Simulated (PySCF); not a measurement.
Isomers of C4H7N3S, one conformer each; single-point electronic energies without zero-point terms and without any empirical dispersion term.

Level: PBE0/pcSseg-1 in PySCF, non-relativistic, each on one gas-phase PBE0-D3(BJ)/def2-SVP geometry that isn't relaxed in the solvent. The solvent is an IEF-PCM continuum (van der Waals radii × 1.2). Specific hydrogen bonds and non-electrostatic terms are outside this model.

```json
{"isomer": "`CSc1nncn1C`", "relative energy, gas (kcal/mol)": "0.0", "dipole (D)": "4.55"}
{"isomer": "`CSC1=NN(C)N=C1`", "relative energy, gas (kcal/mol)": "5.0", "dipole (D)": "1.94"}
{"isomer": "`CN(C)c1cnns1`", "relative energy, gas (kcal/mol)": "18.6", "dipole (D)": "6.25"}
```

Task: How do the relative energies look in acetonitrile (ε = 35.69)?

Result: 
```json
{"isomer": "`CSc1nncn1C`", "relative energy, solvent (kcal/mol)": "0.0", "E(solvent) − E(gas) (kcal/mol)": "-11.7", "dipole in solvent (D)": "6.20"}
{"isomer": "`CSC1=NN(C)N=C1`", "relative energy, solvent (kcal/mol)": "10.5", "E(solvent) − E(gas) (kcal/mol)": "-6.2", "dipole in solvent (D)": "2.37"}
{"isomer": "`CN(C)c1cnns1`", "relative energy, solvent (kcal/mol)": "21.4", "E(solvent) − E(gas) (kcal/mol)": "-8.9", "dipole in solvent (D)": "8.50"}
```

The order is unchanged. Conformers: `[CH3:1][S:2][c:3]1[n:4][n:5][cH:6][n:7]1[CH3:8]` with C1–S2–C3–N4 -2°; `[CH3:1][S:2][c:3]1[cH:4][n:5][n:6]([CH3:7])[n:8]1` with C1–S2–C3–C4 179°. `CSc1nncn1C` gains most from the continuum, while `CN(C)c1cnns1` has the largest gas-phase dipole. The gains span 5.5 kcal/mol, the gas-phase energies 18.6 kcal/mol.

Cost: 6 timed runs behind this (PBE0/pcSseg-1 NMR shielding; inputs of 15 atoms) needed 17 to 43 s of wall time each (median 26 s), on one thread of various AMD EPYC, Arm Neoverse and Intel Xeon processors. The hosts were shared with other jobs, which can slow a run.
